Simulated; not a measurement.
A nudged elastic band was laid between two geometries of Cl3HSi + H4Si (10 atoms, charge 0, multiplicity 1).

These are results of an electronic-structure code, RKS B3LYP-D4/def2-SVP, not measurements.

* movable images: 7
* climbing image: yes
* spring: 5.0 eV/Å²
* optimiser: quadratic models (default)
* start path: through a guess of the saddle point
* force threshold: 0.05 eV/Å
* iteration limit: 54
* end points: relaxed

Image 0:

```xyz
10
Properties=species:S:1:pos:R:3
Si -0.974 -1.525 -0.937
H 0.481 -1.413 -1.137
Cl -1.602 -3.412 -1.455
Cl -1.429 -1.183 1.042
Cl -1.950 -0.138 -2.097
H 1.730 0.206 1.143
Si 1.093 1.533 0.920
H 0.279 1.487 -0.328
H 2.154 2.570 0.772
H 0.218 1.873 2.076
```

Image 8:

```xyz
10
Properties=species:S:1:pos:R:3
Si -1.137 -0.313 -0.669
H 1.878 -2.005 0.917
Cl 0.034 -1.844 -1.435
Cl -2.305 -1.084 0.854
Cl -2.382 0.362 -2.178
H 2.302 -1.920 1.542
Si 0.201 1.434 0.123
H -0.691 2.520 0.615
H 1.046 1.929 -0.999
H 1.054 0.922 1.230
```

(1) Which bonds break or form, and what moves?

(2) What energy profile does the band end with?

(3) What is the geometry of the highest image?

Results:

(1) Bonds broken: Si1–H2, H6–Si7. Bonds formed: Si1–Si7, H2–H6. Cl3HSi + H4Si becomes Cl3H3Si2 + H2.

(2) The run converged. The highest image is number 4 of 0 to 8, 3.22 eV above the first end and 2.96 eV above the last; the last end lies 0.26 eV above the first. Neighbouring images differ by up to 3.1 eV, so the band resolves the path poorly. A vibrational analysis at the climbing image gives one clearly imaginary mode, 1437i cm⁻¹, and a faint second one (33i cm⁻¹) that may be numerical noise or a soft torsion: probably a first-order saddle point. The orbitals stay closed-shell, which can raise the energy where a bond breaks towards radicals; this wasn't checked here.

| image | path coordinate (Å) | energy (eV) | Si1–H2 (Å) | H6–Si7 (Å) | Si1–Si7 (Å) |
| --- | --- | --- | --- | --- | --- |
| 0 | 0.00 | 0.00 | 1.47 | 1.49 | 4.13 |
| 1 | 1.62 | 0.03 | 1.47 | 1.49 | 4.12 |
| 2 | 3.24 | 0.05 | 1.47 | 1.49 | 3.98 |
| 3 | 4.86 | 0.14 | 1.47 | 1.49 | 3.72 |
| 4 | 6.48 | 3.22 | 2.04 | 1.79 | 2.79 |
| 5 | 7.42 | 1.47 | 2.41 | 2.36 | 2.48 |
| 6 | 8.35 | 0.51 | 2.82 | 2.83 | 2.37 |
| 7 | 9.29 | 0.28 | 3.39 | 3.46 | 2.34 |
| 8 | 10.22 | 0.26 | 3.80 | 4.20 | 2.34 |

(3) 
```xyz
10
Properties=species:S:1:pos:R:3
Si -0.865 -0.930 -0.605
H 0.551 -0.520 0.800
Cl 0.108 -2.489 -1.611
Cl -2.425 -1.783 0.501
Cl -1.760 0.283 -2.060
H 1.321 -0.317 1.374
Si 0.710 1.109 0.476
H -0.612 1.796 0.373
H 1.510 0.964 -0.762
H 1.463 1.888 1.516
```

The run took 8.8 min on 2 threads of Arm Neoverse V1, on a shared host, peak memory 0.3 GiB.
